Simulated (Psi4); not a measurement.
Intended: C$_{3}$H$_{7}$ (SMILES [CH2-]CC), charge -1, singlet, geometry from GFN2-xTB (a gas-phase anion, which may not be bound at this level), MP2/3-21G (Psi4).

Psi4 was given this input:
```
memory 2 GB

molecule {
-1 1
C     0.00186015    0.10449024    0.56640373
C    -0.00172720    1.41771511   -0.19203030
C     0.00006446   -1.22825686   -0.25191409
H    -0.88084995    0.06118922    1.22991746
H     0.88915671    0.06252487    1.22385812
H     0.00293214   -2.12288703    0.38856881
H     0.88547984    1.38891864   -0.89834554
H    -0.89370483    1.38757606   -0.89225478
H    -0.13266944   -1.23469420   -0.34766120
H     0.88062988   -1.26984023   -0.89627193
}

set basis 3-21g

energy('mp2')
print_variables()
```

What the program printed (banner, timings and long lists left out):

```
    SCF Algorithm Type (re)set to DF.

   => Loading Basis Set <=

    Name: 3-21G
    Role: ORBITAL
    Keyword: BASIS

         ---------------------------------------------------------
                                   SCF
               by Justin Turney, Rob Parrish, Andy Simmonett
                          and Daniel G. A. Smith
                              RHF Reference
         ---------------------------------------------------------

  ==> Geometry <==

    Molecular point group: c1
    Full point group: C1

    Geometry (in Angstrom), charge = -1, multiplicity = 1:

       Center              X                  Y                   Z               Mass
    ------------   -----------------  -----------------  -----------------  -----------------
         C           -0.015773658666     0.062993014528     0.536771264664    12.000000000000
         C           -0.019361008666     1.376217884528    -0.221662765336    12.000000000000
         C           -0.017569348666    -1.269754085472    -0.281546555336    12.000000000000
         H           -0.898483758666     0.019691994528     1.200284994664     1.007825032230
         H            0.871522901334     0.021027644528     1.194225654664     1.007825032230
         H           -0.014701668666    -2.164384255472     0.358936344664     1.007825032230
         H            0.867846031334     1.347421414528    -0.927978005336     1.007825032230
         H           -0.911338638666     1.346078834528    -0.921887245336     1.007825032230
         H           -0.150303248666    -1.276191425472    -0.377293665336     1.007825032230
         H            0.862996071334    -1.311337455472    -0.925904395336     1.007825032230

  Running in c1 symmetry.

  Rotational constants: A =      1.14816  B =      0.29187  C =      0.26043 [cm^-1]
  Rotational constants: A =  34420.95216  B =   8750.06688  C =   7807.60251 [MHz]
  Nuclear repulsion =   92.432592805881072

  Charge       = -1
  Multiplicity = 1
  Electrons    = 26
  Nalpha       = 13
  Nbeta        = 13

  ==> Algorithm <==

  SCF Algorithm Type is DF.
  DIIS enabled.
  MOM disabled.
  Fractional occupation disabled.
  Guess Type is SAD.
  Energy threshold   = 1.00e-08
  Density threshold  = 1.00e-08
  Integral threshold = 1.00e-12

  ==> Primary Basis <==

  Basis Set: 3-21G
    Blend: 3-21G
    Number of shells: 29
    Number of basis functions: 41
    Number of Cartesian functions: 41
    Spherical Harmonics?: false
    Max angular momentum: 1

[...]
  @DF-RHF Final Energy:  -106.92569453637114
    Total Energy =                       -106.9256945363711395
[...]

  //>>>>>>>>>>>>>>>>>>>>>>>>>>>>>>>>>>>//
  //               DFMP2               //
  //<<<<<<<<<<<<<<<<<<<<<<<<<<<<<<<<<<<//

   => Loading Basis Set <=

    Name: (3-21G AUX)
    Role: RIFIT
    Keyword: DF_BASIS_MP2

	 --------------------------------------------------------
	                          DF-MP2
	      2nd-Order Density-Fitted Moller-Plesset Theory

	        Rob Parrish, Justin Turney, Andy Simmonett,
	           Ed Hohenstein, and C. David Sherrill
	 --------------------------------------------------------

   => Auxiliary Basis Set <=

  Basis Set: (3-21G AUX)
    Blend: DEF2-SVP-RI
    Number of shells: 90
    Number of basis functions: 242
    Number of Cartesian functions: 270
    Spherical Harmonics?: true
    Max angular momentum: 3

	 --------------------------------------------------------
	                 NBF =    41, NAUX =   242
	 --------------------------------------------------------
	   CLASS    FOCC     OCC    AOCC    AVIR     VIR    FVIR
	   PAIRS       0      13      13      28      28       0
	 --------------------------------------------------------

	-----------------------------------------------------------
	 ==================> DF-MP2 Energies <====================
	-----------------------------------------------------------
	 Reference Energy          =    -106.9256945363711395 [Eh]
	 Singles Energy            =      -0.0000000000000000 [Eh]
	 Same-Spin Energy          =      -0.0609935151864696 [Eh]
	 Opposite-Spin Energy      =      -0.2336079541670537 [Eh]
	 Correlation Energy        =      -0.2946014693535234 [Eh]
	 Total Energy              =    -107.2202960057246628 [Eh]
	-----------------------------------------------------------
	 ================> DF-SCS-MP2 Energies <==================
	-----------------------------------------------------------
	 SCS Same-Spin Scale       =       0.3333333333333333 [-]
	 SCS Opposite-Spin Scale   =       1.2000000000000000 [-]
	 SCS Same-Spin Energy      =      -0.0203311717288232 [Eh]
	 SCS Opposite-Spin Energy  =      -0.2803295450004645 [Eh]
	 SCS Correlation Energy    =      -0.3006607167292877 [Eh]
	 SCS Total Energy          =    -107.2263552531004223 [Eh]
	-----------------------------------------------------------

  Variable Map:
  ----------------------------------------------------------------------------
[...]
  Array Variable Map:
  ----------------------------------------------------------------------------
[...]
[...]
```

**Question.** Find the mistake and give the fix.

**Answer.** Atom 9 was placed far too close to atom 3. The run ends without an error, but with the wrong result: -107.22030 Eh against -117.16667 Eh for the correct input (9.95 Eh). Signs: nuclear repulsion 92.43 Eh in place of 74.93 Eh; MP2 correlation energy -0.2946 Eh in place of -0.2823 Eh. Mend: move it back to a bonding distance.
```diff
-H    -0.13266944   -1.23469420   -0.34766120
+  H    -0.88482823   -1.27117245   -0.89022816
```
